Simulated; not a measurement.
Reactions of `OB(O)c1ccsc1`.

Gas-phase electronic energies from the program, PBE0-D4/def2-TZVP geometries. CCSD(T)/CBS is the MP2 limit (def2-TZVPP, def2-QZVPP) plus CCSD(T) − MP2 in def2-TZVPP, frozen cores. This one scheme is used for every species. Functionals use def2-TZVPP. def2 core potentials past Kr. For Br, Te outer-core shells are correlated without core-valence functions, which leaves a few kJ/mol of doubt a bond. Scalar relativity is left out up to krypton. One conformer a species, not always the lowest.

| reaction | ωB97M-V (kJ/mol) | PBE-D4 (kJ/mol) |
| --- | --- | --- |
| `OB(O)c1ccsc1` + `O=CF` → `O=CB(O)O` + `Fc1ccsc1` | 109 | 113 |
| `OB(O)c1ccsc1` + `CC(C)[TeH]` → `CC(C)[Te]B(O)O` + `c1ccsc1` | -14 | -18 |
| `OB(O)c1ccsc1` + `FC(F)(F)S` → `OB(O)SC(F)(F)F` + `c1ccsc1` | -36 | -37 |
| `OB(O)c1ccsc1` + `[SiH3][TeH]` → `OB(O)[Te][SiH3]` + `c1ccsc1` | -14 | -20 |
| `OB(O)c1ccsc1` + `CF` → `OB(O)CF` + `c1ccsc1` | 39 | 41 |
| `OB(O)c1ccsc1` + `Brc1ccc[nH]1` → `OB(O)c1ccc[nH]1` + `Brc1ccsc1` | -19 | -22 |
| `OB(O)c1ccsc1` + `O[SiH3]` → `OB(O)O[SiH3]` + `c1ccsc1` | -106 | -94 |

Problem. Give the CCSD(T)/CBS values in the same order. (Best estimate.)

Solution. The program gave: 113, -18, -34, -17, 43, -20, -104 kJ/mol.

Largest T1 diagnostic: 0.016, for `O=CF`.

Wall times of runs on species here: PBE0-D4/def2-TZVP vibrational analysis (15 runs), 5.5 s to 3.9 min each. They ran on 2 to 4 threads of various AMD EPYC, Arm Neoverse and Intel Xeon processors (where recorded), plus one NVIDIA H100 GPU for 2 of the runs. Some shared hosts and GPUs; development build.
